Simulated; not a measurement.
Input (B3LYP-D3(BJ)/def2-TZVP):

Input:
```yaml
crystal:
  periodic: [false, false, false]
  atoms:
    - {symbol: Ti, position_ang: [-0.02921658, -0.02042085, -2.00012494]}
    - {symbol: C, position_ang: [0.01134940, -0.00667807, 0.36700699]}
    - {symbol: C, position_ang: [0.02302279, -0.00531970, 1.57757541]}
basis:
  gaussian:
    orbitals: def2-TZVP
hamiltonian:
  xc: b3lyp
  dispersion: d3bj
magnetization: {spin_polarized: true, initial_magnetization: 2}
relax: {f_tol: 0.002, max_steps: 150}
```

End of the output:

```
integrals: 0.03 GiB planned
823 factors; their error is unknown
mean field: 0.43 GiB planned
mean field -25184.75265070 eV, -925.5225890749 hartree, gradient 9.6e-6 eV, S^2 2.021651; 0 other end points of the search recorded, 0 dependent functions left out
the calculation of the forces begins
reference -25184.75285371 eV, -925.5225965353 hartree; 18, 16 occupied and 89, 91 virtual orbitals, 823 factors
relax step  14: F+E_penalty+E_count = -25184.86353473 eV  Δ(F+E_penalty+E_count) = -2.431e-3 eV  max|allowed force component| = 8.697e-1 eV/Å  Δτ_max = 0.0624 Å  (81 SCF iters, accepted)
these checks for a lower state are left out or cut short: starts, cluster_reference, orbital_swaps, neighbouring_geometries, increment
integrals: 0.03 GiB planned
823 factors; their error is unknown
mean field: 0.43 GiB planned
mean field evaluation 896: about -25184.7788 eV, gradient 1.7e-5 eV
mean field -25184.77875408 eV, -925.5235483563 hartree, gradient 3.9e-6 eV, S^2 2.018832; 0 other end points of the search recorded, 0 dependent functions left out
the calculation of the forces begins
reference -25184.77895707 eV, -925.5235558161 hartree; 18, 16 occupied and 89, 91 virtual orbitals, 823 factors
relax step  15: F+E_penalty+E_count = -25184.88972990 eV  Δ(F+E_penalty+E_count) = -2.620e-2 eV  max|allowed force component| = 1.150e-1 eV/Å  Δτ_max = 0.0349 Å  (83 SCF iters, accepted)
these checks for a lower state are left out or cut short: starts, cluster_reference, orbital_swaps, neighbouring_geometries, increment
integrals: 0.03 GiB planned
823 factors; their error is unknown
mean field: 0.43 GiB planned
mean field -25184.77917880 eV, -925.5235639645 hartree, gradient 4.5e-6 eV, S^2 2.019038; 0 other end points of the search recorded, 0 dependent functions left out
the calculation of the forces begins
reference -25184.77938178 eV, -925.5235714237 hartree; 18, 16 occupied and 89, 91 virtual orbitals, 823 factors
relax step  16: F+E_penalty+E_count = -25184.89014988 eV  Δ(F+E_penalty+E_count) = -4.200e-4 eV  max|allowed force component| = 4.161e-3 eV/Å  Δτ_max = 0.0048 Å  (80 SCF iters, accepted)
these checks for a lower state are left out or cut short: starts, cluster_reference, orbital_swaps, neighbouring_geometries, increment
integrals: 0.03 GiB planned
823 factors; their error is unknown
mean field: 0.43 GiB planned
mean field -25184.77917889 eV, -925.5235639677 hartree, gradient 8.0e-6 eV, S^2 2.019028; 0 other end points of the search recorded, 0 dependent functions left out
the calculation of the forces begins
reference -25184.77938186 eV, -925.5235714269 hartree; 18, 16 occupied and 89, 91 virtual orbitals, 823 factors
relax step  17: F+E_penalty+E_count = -25184.89015036 eV  Δ(F+E_penalty+E_count) = -4.862e-7 eV  max|allowed force component| = 1.456e-4 eV/Å  Δτ_max = 0.0001 Å  (54 SCF iters, accepted)
integrals: 0.03 GiB planned
823 factors; their error is unknown
mean field: 0.43 GiB planned
mean field evaluation 928: about -25183.4641 eV, gradient 1.4e1 eV
mean field evaluation 960: about -25184.7792 eV, gradient 1.5e-4 eV
mean field -25184.77917889 eV, -925.5235639677 hartree, gradient 8.0e-6 eV, S^2 2.019028; 6 other end points of the search recorded, 0 dependent functions left out
the calculation of the forces begins
reference -25184.77938186 eV, -925.5235714269 hartree; 18, 16 occupied and 89, 91 virtual orbitals, 823 factors
Total energy: -25184.89035334 eV, -925.5276495534 hartree
Atom 0 at    -0.313294    -0.201765    -1.223333 Å, force     0.000002     0.000000     0.000143 eV/Å
Atom 1 at     0.649983     0.392696     0.314423 Å, force     0.000144     0.000090    -0.000087 eV/Å
Atom 2 at    -0.331534    -0.223349     0.853367 Å, force    -0.000146    -0.000091    -0.000056 eV/Å
Dipole moment:    -0.460353    -0.280861    -1.394230 e Å
```
